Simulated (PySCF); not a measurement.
Compound: C₂H₉Ge₂N.
Z-matrix (Å and degrees, GFN2-xTB geometry), rows numbered from 1:
```
C 
C   1  1.3226
Ge  2  1.9565  1  123.13
N   3  1.8326  2  112.49  1  -104.64
Ge  4  1.8137  3  122.96  2    58.89
H   1  1.0803  2  122.84  3   177.79
H   1  1.0798  2  121.05  3    -2.77
H   2  1.0839  1  119.35  3  -177.26
H   3  1.5082  2  112.66  1   137.55
H   3  1.5018  2  110.24  1    12.72
H   4  1.0097  3  114.15  2   -86.53
H   5  1.4918  4  106.63  3    52.69
H   5  1.5065  4  113.75  3   -67.31
H   5  1.4976  4  106.75  3   172.12
```

The closed-shell ground state was solved at several levels (PySCF, density fitting, gas phase). Relativistic effects, spin–orbit coupling among them, are left out although an element past zinc is present.

```csv
level,basis functions,HOMO (eV),LUMO (eV),gap (eV),dipole (D)
B3LYP/pcJ-1 (pcSseg-1 on Ge),253,-6.67,-0.61,6.06,1.07
wB97X-D/def2-SVPD,208,-8.83,1.26,10.09,1.06
```

(1) What might PBE0/pcSseg-1 (178 basis functions) give for the same quantities?

(2) Over all these levels, which gives the widest orbital gap and which the narrowest?

(3) How far do the dipole and the HOMO energy spread over the levels?

Results:

(1) HOMO -6.94 eV, LUMO -0.42 eV, gap 6.52 eV, dipole 1.02 D.

(2) wB97X-D/def2-SVPD (range-separated hybrid) has the widest, 10.09 eV, and B3LYP/pcJ-1 (pcSseg-1 on Ge) (global hybrid, 20 % exact exchange) the narrowest, 6.06 eV. Functional and basis both differ between the two, so the spread mixes both effects.

(3) The dipole runs from 1.02 to 1.07 D (mean 1.05 D) and the HOMO from -8.83 to -6.67 eV.

One conformer stands for the species.

Time and hardware: 3 timed runs behind this (inputs of 14 atoms) took 34 s to 2.1 min of wall time each, on one thread of Arm Neoverse V1. Of these: PBE0/pcSseg-1 NMR shielding, 34 s; TDDFT wB97X-D/def2-SVPD, 72 s. Each time covers all that its run computed. The hosts were shared, so the times are rough.
